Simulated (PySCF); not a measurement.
The aim was a calculation of FIPb (SMILES [F][Pb][I]), singlet, geometry from GFN2-xTB (such geometries of metal compounds can be far from the true shape) (core potentials on I, Pb) with HF/def2-SVP, IEF-PCM(water) run with PySCF.

The PySCF input:
```python
from pyscf import gto, scf, solvent

mol = gto.Mole()
mol.atom = '''
    Pb    0.52292973   -0.43120018    0.70831392
    F     1.72556379   -1.49263533   -0.64158137
    I    -1.10208137    0.92060629   -0.98693413
'''
mol.basis = 'def2-svp'
mol.ecp = {'I': 'def2-svp', 'Pb': 'def2-svp'}
mol.verbose = 4
mol.build()

mf = scf.RHF(mol)
mf.PCM()
mf.kernel()
```

Output, abridged:

```
PySCF version 2.14.0

[INPUT] verbose = 4
[INPUT] num. atoms = 3
[INPUT] num. electrons = 56
[INPUT] charge = 0
[INPUT] spin (= nelec alpha-beta = 2S) = 0
[INPUT] symmetry False subgroup None
[INPUT] Mole.unit = angstrom
[INPUT] Symbol           X                Y                Z      unit          X                Y                Z       unit  Magmom
[INPUT]  1 Pb     0.522929730000  -0.431200180000   0.708313920000 AA    0.988193972093  -0.814850245063   1.338519319017 Bohr   0.0
[INPUT]  2 F      1.725563790000  -1.492635330000  -0.641581370000 AA    3.260842973567  -2.820671977550  -1.212413075923 Bohr   0.0
[INPUT]  3 I     -1.102081370000   0.920606290000  -0.986934130000 AA   -2.082631956285   1.739693756652  -1.865035208686 Bohr   0.0

nuclear repulsion = 189.282918122843
number of shells = 26
number of NR pGTOs = 146
number of NR cGTOs = 66
basis = def2-svp
ecp = {'I': 'def2-svp', 'Pb': 'def2-svp'}

******** <class 'pyscf.scf.hf.RHF'> ********
method = RHF
initial guess = minao
damping factor = 0
level_shift factor = 0
DIIS = <class 'pyscf.scf.diis.CDIIS'>
diis_start_cycle = 1
diis_space = 8
diis_damp = 0
SCF conv_tol = 1e-09
SCF conv_tol_grad = None
SCF max_cycles = 50
direct_scf = True
direct_scf_tol = 1e-13
Set gradient conv threshold to 3.16228e-05
Initial guess from minao.
init E= -530.899287227004
  HOMO = -1.24989479810401  LUMO = -0.911678024882082  gap/eV = 9.20335
cycle= 1 E= -586.731335894799  delta_E= -55.8  |g|= 2.39  |ddm|= 14.8
  HOMO = -0.0569549995970244  LUMO = 0.0301557712836136  gap/eV = 2.37040
cycle= 2 E= -587.624228752674  delta_E= -0.893  |g|=  1.1  |ddm|= 5.77
  HOMO = -0.347257900325442  LUMO = 0.00144491186461693  gap/eV = 9.48869
cycle= 3 E= -587.908622425716  delta_E= -0.284  |g|= 0.191  |ddm|= 1.67
  HOMO = -0.358508247940341  LUMO = -0.0246163504422228  gap/eV = 9.08566
cycle= 4 E= -587.921555421582  delta_E= -0.0129  |g|= 0.0434  |ddm|= 0.426
  HOMO = -0.362324996492991  LUMO = -0.014462226192876  gap/eV = 9.46583
cycle= 5 E= -587.922570459142  delta_E= -0.00102  |g|= 0.0124  |ddm|= 0.0945
  HOMO = -0.364491858021638  LUMO = -0.0148455685954154  gap/eV = 9.51436
cycle= 6 E= -587.922748632129  delta_E= -0.000178  |g|= 0.00392  |ddm|= 0.0438
  HOMO = -0.364196789788082  LUMO = -0.0145099926598284  gap/eV = 9.51546
cycle= 7 E= -587.922774401112  delta_E= -2.58e-05  |g|= 0.00155  |ddm|= 0.0172
  HOMO = -0.364113497995794  LUMO = -0.0145112679166033  gap/eV = 9.51316
cycle= 8 E= -587.922778350138  delta_E= -3.95e-06  |g|= 0.000608  |ddm|= 0.0073
  HOMO = -0.364103343782614  LUMO = -0.0144695826783448  gap/eV = 9.51402
cycle= 9 E= -587.92277863802  delta_E= -2.88e-07  |g|= 0.000186  |ddm|= 0.00192
  HOMO = -0.364109763943822  LUMO = -0.0144570632878391  gap/eV = 9.51453
cycle= 10 E= -587.922778656776  delta_E= -1.88e-08  |g|= 3.13e-05  |ddm|= 0.000438
  HOMO = -0.364106364471082  LUMO = -0.0144574004526241  gap/eV = 9.51443
cycle= 11 E= -587.922778657669  delta_E= -8.93e-10  |g|= 6.56e-06  |ddm|= 9.75e-05
  HOMO = -0.364105217667609  LUMO = -0.0144580649329242  gap/eV = 9.51438
Extra cycle  E= -587.922778657706  delta_E= -3.74e-11  |g|= 2.77e-06  |ddm|= 1.84e-05
converged SCF energy = -587.922778657706
```

### Question
What went wrong, and how is it mended?

### Answer
mf.PCM() returns a new object, which wasn't kept. The run ends without an error, but with the wrong result: -587.92278 Eh against -587.94742 Eh for the correct input (15.46 kcal/mol). Mend: mf = mf.PCM().
```diff
 mf = scf.RHF(mol)
-mf.PCM()
+mf = mf.PCM()
+mf.with_solvent.method = 'IEF-PCM'
+mf.with_solvent.eps = 78.3553
 mf.kernel()
```
